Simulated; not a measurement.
Input (B3LYP-D3(BJ)/def2-TZVP):

Input:
```yaml
crystal:
  periodic: [false, false, false]
  atoms:
    - {symbol: F, position_ang: [-0.02254151, 1.35002498, 0.01728109]}
    - {symbol: C, position_ang: [0.01463430, 0.05629042, 0.00207643]}
    - {symbol: Cl, position_ang: [1.49679583, -0.63790679, -0.00503095]}
    - {symbol: Cl, position_ang: [-1.42488322, -0.72219247, -0.00861388]}
basis:
  gaussian:
    orbitals: def2-TZVP
hamiltonian:
  xc: b3lyp
  dispersion: d3bj
total_charge: 1
relax: {f_tol: 0.002, max_steps: 150}
```

Output:

```
Functional definition: B3LYP
integrals: 0.05 GiB planned
862 factors; their error is unknown
mean field: 0.48 GiB planned
mean field evaluation 1: about -28786.7009 eV, gradient 5.8e1 eV
mean field evaluation 2: about -28768.6403 eV, gradient 1.2e2 eV
mean field evaluation 4: about -28791.8801 eV, gradient 9.5e0 eV
mean field evaluation 8: about -28792.1357 eV, gradient 2.3e-1 eV
mean field evaluation 16: about -28792.1357 eV, gradient 3.4e-5 eV
mean field -28792.13572500 eV, -1058.0914718832 hartree, gradient 3.4e-5 eV, S^2 0.000000; 0 other end points of the search recorded, 0 dependent functions left out
the calculation of the forces begins
reference -28792.13592150 eV, -1058.0914791046 hartree; 24, 24 occupied and 112, 112 virtual orbitals, 862 factors
relax step   1: F+E_penalty+E_count = -28792.29895418 eV  Δ(F+E_penalty+E_count) = +0.000e0 eV  max|allowed force component| = 1.139e0 eV/Å  Δτ_max = 0.0000 Å  (27 SCF iters, accepted)
these checks for a lower state are left out or cut short: starts, cluster_reference, orbital_swaps, neighbouring_geometries, increment
integrals: 0.05 GiB planned
862 factors; their error is unknown
mean field: 0.48 GiB planned
mean field -28792.14875607 eV, -1058.0919507663 hartree, gradient 7.6e-6 eV, S^2 0.000000; 0 other end points of the search recorded, 0 dependent functions left out
the calculation of the forces begins
reference -28792.14895241 eV, -1058.0919579817 hartree; 24, 24 occupied and 112, 112 virtual orbitals, 862 factors
relax step   2: F+E_penalty+E_count = -28792.31230578 eV  Δ(F+E_penalty+E_count) = -1.335e-2 eV  max|allowed force component| = 6.565e-1 eV/Å  Δτ_max = 0.0077 Å  (32 SCF iters, accepted)
these checks for a lower state are left out or cut short: starts, cluster_reference, orbital_swaps, neighbouring_geometries, increment
integrals: 0.05 GiB planned
862 factors; their error is unknown
mean field: 0.48 GiB planned
mean field -28792.05904189 eV, -1058.0886538309 hartree, gradient 7.5e-6 eV, S^2 0.000000; 0 other end points of the search recorded, 0 dependent functions left out
the calculation of the forces begins
reference -28792.05923819 eV, -1058.0886610447 hartree; 24, 24 occupied and 112, 112 virtual orbitals, 862 factors
relax step   3: F+E_penalty+E_count = -28792.22311416 eV  Δ(F+E_penalty+E_count) = +8.919e-2 eV  max|allowed force component| = 1.579e0 eV/Å  Δτ_max = 0.0913 Å  (38 SCF iters, rejected (line search))
these checks for a lower state are left out or cut short: starts, cluster_reference, orbital_swaps, neighbouring_geometries, increment
integrals: 0.05 GiB planned
862 factors; their error is unknown
mean field: 0.48 GiB planned
mean field evaluation 32: about -28792.0781 eV, gradient 1.8e0 eV
mean field -28792.15398512 eV, -1058.0921429302 hartree, gradient 7.5e-6 eV, S^2 0.000000; 0 other end points of the search recorded, 0 dependent functions left out
the calculation of the forces begins
reference -28792.15418148 eV, -1058.0921501465 hartree; 24, 24 occupied and 112, 112 virtual orbitals, 862 factors
relax step   4: F+E_penalty+E_count = -28792.31784937 eV  Δ(F+E_penalty+E_count) = -5.544e-3 eV  max|allowed force component| = 1.836e-2 eV/Å  Δτ_max = 0.0127 Å  (32 SCF iters, accepted)
these checks for a lower state are left out or cut short: starts, cluster_reference, orbital_swaps, neighbouring_geometries, increment
integrals: 0.05 GiB planned
862 factors; their error is unknown
mean field: 0.48 GiB planned
mean field -28792.15401341 eV, -1058.0921439700 hartree, gradient 7.5e-6 eV, S^2 0.000000; 0 other end points of the search recorded, 0 dependent functions left out
the calculation of the forces begins
reference -28792.15420981 eV, -1058.0921511875 hartree; 24, 24 occupied and 112, 112 virtual orbitals, 862 factors
relax step   5: F+E_penalty+E_count = -28792.31786439 eV  Δ(F+E_penalty+E_count) = -1.502e-5 eV  max|allowed force component| = 6.807e-3 eV/Å  Δτ_max = 0.0006 Å  (32 SCF iters, accepted)
these checks for a lower state are left out or cut short: starts, cluster_reference, orbital_swaps, neighbouring_geometries, increment
integrals: 0.05 GiB planned
862 factors; their error is unknown
mean field: 0.48 GiB planned
mean field -28792.15401951 eV, -1058.0921441939 hartree, gradient 7.5e-6 eV, S^2 0.000000; 0 other end points of the search recorded, 0 dependent functions left out
the calculation of the forces begins
reference -28792.15421591 eV, -1058.0921514116 hartree; 24, 24 occupied and 112, 112 virtual orbitals, 862 factors
relax step   6: F+E_penalty+E_count = -28792.31786533 eV  Δ(F+E_penalty+E_count) = -9.409e-7 eV  max|allowed force component| = 3.462e-4 eV/Å  Δτ_max = 0.0002 Å  (33 SCF iters, accepted)
integrals: 0.05 GiB planned
862 factors; their error is unknown
mean field: 0.48 GiB planned
mean field evaluation 64: about -28792.0639 eV, gradient 3.4e0 eV
mean field -28792.15401951 eV, -1058.0921441939 hartree, gradient 7.5e-6 eV, S^2 0.000000; 1 other end points of the search recorded, 0 dependent functions left out
the calculation of the forces begins
reference -28792.15421591 eV, -1058.0921514116 hartree; 24, 24 occupied and 112, 112 virtual orbitals, 862 factors
Total energy: -28792.31806173 eV, -1058.0981726345 hartree
Atom 0 at    -0.022450     1.344610     0.017422 Å, force    -0.000017    -0.000266    -0.000011 eV/Å
Atom 1 at     0.014134     0.076194     0.002203 Å, force     0.000139     0.000346     0.000025 eV/Å
Atom 2 at     1.481523    -0.645623    -0.005182 Å, force     0.000094    -0.000014    -0.000006 eV/Å
Atom 3 at    -1.409202    -0.728964    -0.008730 Å, force    -0.000216    -0.000066    -0.000007 eV/Å
Dipole moment:     0.004407    -0.153010    -0.001836 e Å
```
